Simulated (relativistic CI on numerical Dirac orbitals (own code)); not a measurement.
# Electric-dipole transitions in O VII

Method of calculation: Dirac-Coulomb-Breit CI, KLI orbitals optimised for each configuration, QED by a radiative potential, valence Slater integrals scaled by 0.9, configuration energies shifted to the measured levels that pair with them (semi-empirical) (own radial code, finite nucleus).

Configurations in the expansion: 1s2, 1s 2s, 1s 2p, 1s 3s, 1s 3d, 1s 3p, 1s 4s, 1s 4d, 1s 4p, 1s 5d, 1s 5p, 1s 6d, 1s 6p, 1s 7p. Levels of other configurations are missing.

| λ computed (Å) | λ measured (Å) | Miss (%) | Lower | Upper | A (s⁻¹) | E lower (10³ cm⁻¹) | E upper (10³ cm⁻¹) |
| --- | --- | --- | --- | --- | --- | --- | --- |
| 18.627 | 18.627 | 0.0 | 1s2 1S_0 [1] | 1s 3p 1P°_1 [17] | 1.06e+12 | 0.0 | 5368.5 |
| 21.612 | 21.602 | 0.0 | 1s2 1S_0 [1] | 1s 2p 1P°_1 [7] | 3.45e+12 | 0.0 | 4627.0 |
| 86.068 |  |  | 1s 2p 3P°_2 [6] | 1s 5d 3D_3 [33] | 2.46e+10 | 4586.2 | 5748.1 |
| 91.050 |  |  | 1s 2s 3S_1 [2] | 1s 4p 3P°_2 [22] | 2.18e+10 | 4524.6 | 5622.9 |
| 96.086 |  |  | 1s 2p 3P°_1 [5] | 1s 4d 3D_2 [24] | 3.99e+10 | 4585.7 | 5626.4 |
| 96.134 |  |  | 1s 2p 3P°_2 [6] | 1s 4d 3D_3 [25] | 5.34e+10 | 4586.2 | 5626.4 |
| 100.04 | 100.25 | +0.2 | 1s 2p 1P°_1 [7] | 1s 4d 1D_2 [26] | 4.93e+10 | 4627.0 | 5626.7 |
| 120.21 |  |  | 1s 2s 3S_1 [2] | 1s 3p 3P°_2 [12] | 5.14e+10 | 4524.6 | 5356.5 |
| 120.23 |  |  | 1s 2s 3S_1 [2] | 1s 3p 3P°_1 [11] | 5.15e+10 | 4524.6 | 5356.4 |
| 127.11 |  |  | 1s 2s 1S_0 [3] | 1s 3p 1P°_1 [17] | 5.22e+10 | 4581.9 | 5368.5 |
| 128.41 | 128.41 | 0.0 | 1s 2p 3P°_0 [4] | 1s 3d 3D_1 [13] | 8.99e+10 | 4585.6 | 5364.4 |
| 128.41 | 128.41 | 0.0 | 1s 2p 3P°_1 [5] | 1s 3d 3D_2 [14] | 1.20e+11 | 4585.7 | 5364.4 |
| 128.42 | 128.42 | 0.0 | 1s 2p 3P°_1 [5] | 1s 3d 3D_1 [13] | 6.74e+10 | 4585.7 | 5364.4 |
| 128.50 | 128.50 | 0.0 | 1s 2p 3P°_2 [6] | 1s 3d 3D_3 [15] | 1.62e+11 | 4586.2 | 5364.5 |
| 128.50 | 128.50 | 0.0 | 1s 2p 3P°_2 [6] | 1s 3d 3D_2 [14] | 3.99e+10 | 4586.2 | 5364.4 |
| 135.53 | 135.82 | +0.2 | 1s 2p 1P°_1 [7] | 1s 3d 1D_2 [16] | 1.54e+11 | 4627.0 | 5364.9 |
| 255.28 |  |  | 1s 3p 3P°_1 [11] | 1s 5d 3D_2 [32] | 6.20e+09 | 5356.4 | 5748.1 |
| 255.38 |  |  | 1s 3p 3P°_2 [12] | 1s 5d 3D_3 [33] | 8.30e+09 | 5356.5 | 5748.1 |
| 263.38 | 263.38 | 0.0 | 1s 3p 1P°_1 [17] | 1s 5d 1D_2 [34] | 8.34e+09 | 5368.5 | 5748.2 |
| 353.10 |  |  | 1s 3s 3S_1 [8] | 1s 4p 3P°_2 [22] | 6.45e+09 | 5339.7 | 5622.9 |
| 353.18 |  |  | 1s 3s 3S_1 [8] | 1s 4p 3P°_1 [21] | 6.47e+09 | 5339.7 | 5622.9 |
| 366.84 | 368.08 | +0.3 | 1s 3s 1S_0 [9] | 1s 4p 1P°_1 [27] | 7.14e+09 | 5355.5 | 5628.1 |
| 370.27 |  |  | 1s 3p 3P°_0 [10] | 1s 4d 3D_1 [23] | 9.25e+09 | 5356.3 | 5626.4 |
| 370.29 |  |  | 1s 3p 3P°_1 [11] | 1s 4d 3D_2 [24] | 1.24e+10 | 5356.4 | 5626.4 |
| 370.30 |  |  | 1s 3p 3P°_1 [11] | 1s 4d 3D_1 [23] | 6.94e+09 | 5356.4 | 5626.4 |
| 370.48 |  |  | 1s 3p 3P°_2 [12] | 1s 4d 3D_3 [25] | 1.66e+10 | 5356.5 | 5626.4 |
| 370.51 |  |  | 1s 3p 3P°_2 [12] | 1s 4d 3D_2 [24] | 4.13e+09 | 5356.5 | 5626.4 |
| 387.42 | 387.42 | 0.0 | 1s 3p 1P°_1 [17] | 1s 4d 1D_2 [26] | 1.72e+10 | 5368.5 | 5626.7 |
| 524.49 |  |  | 1s 4p 3P°_2 [22] | 1s 6d 3D_3 [41] | 2.05e+09 | 5622.9 | 5813.6 |
| 538.85 | 538.85 | 0.0 | 1s 4p 1P°_1 [27] | 1s 6d 1D_2 [42] | 2.17e+09 | 5628.1 | 5813.7 |
| 771.14 |  |  | 1s 4s 3S_1 [18] | 1s 5p 3P°_2 [30] | 1.66e+09 | 5616.1 | 5745.8 |
| 771.33 |  |  | 1s 4s 3S_1 [18] | 1s 5p 3P°_1 [29] | 1.67e+09 | 5616.1 | 5745.7 |
| 798.59 |  |  | 1s 4p 3P°_0 [20] | 1s 5d 3D_1 [31] | 1.93e+09 | 5622.9 | 5748.1 |
| 798.62 |  |  | 1s 4p 3P°_1 [21] | 1s 5d 3D_2 [32] | 2.59e+09 | 5622.9 | 5748.1 |
| 798.63 |  |  | 1s 4p 3P°_1 [21] | 1s 5d 3D_1 [31] | 1.45e+09 | 5622.9 | 5748.1 |
| 798.97 |  |  | 1s 4p 3P°_2 [22] | 1s 5d 3D_3 [33] | 3.48e+09 | 5622.9 | 5748.1 |
| 799.04 |  |  | 1s 4p 3P°_2 [22] | 1s 5d 3D_2 [32] | 8.63e+08 | 5622.9 | 5748.1 |
| 832.43 | 832.43 | 0.0 | 1s 4p 1P°_1 [27] | 1s 5d 1D_2 [34] | 3.75e+09 | 5628.1 | 5748.2 |
| 1473.8 |  |  | 1s 5p 3P°_0 [28] | 1s 6d 3D_1 [39] | 5.73e+08 | 5745.7 | 5813.6 |
| 1473.9 |  |  | 1s 5p 3P°_1 [29] | 1s 6d 3D_2 [40] | 7.70e+08 | 5745.7 | 5813.6 |
| 1474.4 |  |  | 1s 5p 3P°_2 [30] | 1s 6d 3D_3 [41] | 1.03e+09 | 5745.8 | 5813.6 |
| 1533.0 | 1533.0 | 0.0 | 1s 5p 1P°_1 [35] | 1s 6d 1D_2 [42] | 1.15e+09 | 5748.5 | 5813.7 |
| 1623.7 | 1623.6 | 0.0 | 1s 2s 3S_1 [2] | 1s 2p 3P°_2 [6] | 8.22e+07 | 4524.6 | 4586.2 |
| 5957.5 |  |  | 1s 3s 3S_1 [8] | 1s 3p 3P°_2 [12] | 1.02e+07 | 5339.7 | 5356.5 |
| 14620.6 |  |  | 1s 4s 3S_1 [18] | 1s 4p 3P°_2 [22] | 2.33e+06 | 5616.1 | 5622.9 |

Wavelengths are those in vacuum, and terms are leading LS components. Brackets give the number of a level in order of energy, since labels repeat. Lines are ranked by strength, with weight on those to low levels. Left out are lines whose two gauges differ by over a factor of 2.5. The table gives the 45 that rank highest among the others. Strong lines can therefore be missing, and weak ones appear. Levels whose partners in the same complex of configurations lie outside the list can be far off, and so can their lines. Rates are taken at the computed energies, electric ones in the length gauge.

Some lines that rank lower, and whose computed interval differs from the measured one by 7 % or more:

```csv
λ computed (Å),λ measured (Å),Miss (%),Lower,Upper,A (s⁻¹)
7665.0,8244.0,+7.6,1s 3s 1S_0 [9],1s 3p 1P°_1 [17],4.92e+06
27159.0,32467.5,+19.5,1s 3d 1D_2 [16],1s 3p 1P°_1 [17],1.36e+05
```

The measured wavelength is the one that follows from the two measured levels. The miss is the computed interval less the measured one, in per cent of the measured one, so a positive miss means too short a wavelength. Of the 47 lines shown, 18 have both levels paired with measured ones; the size of their miss is 0.0 % in the median and 19.5 % at most. The shifts of the configurations were fitted to measured levels, so small misses prove little. Even a pair in which no doubt was found can be wrongly paired or wrongly tabulated, most likely where its miss stands apart from the others of its configuration. The computed wavelengths are no substitute for measured ones, and since a rate goes as the third or a higher power of the interval, an error in the interval enters the rate several times over. A blank means that a level of the line was not paired with a measured one, not that no measurement exists; such lines were not tested and can miss by more.

Configurations with paired levels, all but the ground configuration, were shifted by the median error of the pairs that the fit used. It passed over far pairs, so a shift can rest on a single level. Where that level is wrongly paired or wrongly tabulated, the shifted configuration takes over the error and still seems to agree. The other configurations borrow a shift and can be off by several thousand cm⁻¹ or more. Rates follow the energies as ν³ (E1, M1) or ν⁵ (E2). Over the whole run, shown here or not, 20 excited levels up to 5852740 cm⁻¹ could be paired with measured ones. Computed and measured energies differ by 234 cm⁻¹ on average and 2150 at most. The shifts were fitted to measured levels, so these figures are no test of a prediction. Levels without a partner can miss by more.

Measured levels: Moore, Selected Tables of Atomic Spectra, NSRDS-NBS 3, section 8. The table was read from a scan.

The calculation behind this took 1.8 s of wall time on one thread of Intel Xeon Platinum 8488C (Sapphire Rapids). The host was shared with other jobs, which can slow a run.
